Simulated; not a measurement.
A made-up structure of C2H4SSi, singlet:

C1  (-0.684, 1.022, -0.126)
Si2  (-0.341, -0.796, 0.207)
C3  (2.567, -1.885, -0.855)
S4  (1.298, -1.266, -0.228)
H5  (-1.762, 1.195, -0.164)
H6  (-0.255, 1.659, 0.649)
H7  (-0.263, 1.305, -1.092)
H8  (-0.560, -1.235, 1.610)
(Å)

It is relaxed with PBE-D4/def2-SVP and then PBE0-D4/def2-TZVP. Atoms count as bonded within 1.22 times the sum of their covalent radii (H–H: 0.88 Å). The end point is not checked to be a true minimum.

Task: Does its bonding change? (A judgement: the text doesn't fix the answer.)

Result: Computed: Yes. Formed: Si2–C3; broken: none.

Where it ends: The first stage lowers the energy by 2.72 eV in 10 steps. It ends as C₂H₄SSi ([CH3][SiH]1[C][S]1):
C1  (-0.538, 0.970, -0.250)
Si2  (0.232, -0.550, 0.485)
C3  (1.939, -1.172, -0.052)
S4  (0.749, -2.145, -0.788)
H5  (-1.617, 0.854, -0.365)
H6  (-0.355, 1.830, 0.400)
H7  (-0.099, 1.178, -1.228)
H8  (-0.311, -0.964, 1.797)
(Å)

Labels in which every atom is bracketed show which atoms are joined, not bond orders.

For scale, one of the runs: PBE0-D4/def2-TZVP relaxation, 160 basis functions, launched by `dft run in.yaml --threads 2 --pin off --events-out ev --progress --plain --max-ram 4352MiB`. Hardware: 2 CPU threads of an Arm Neoverse V2, shared host. Wall time about 110 s.
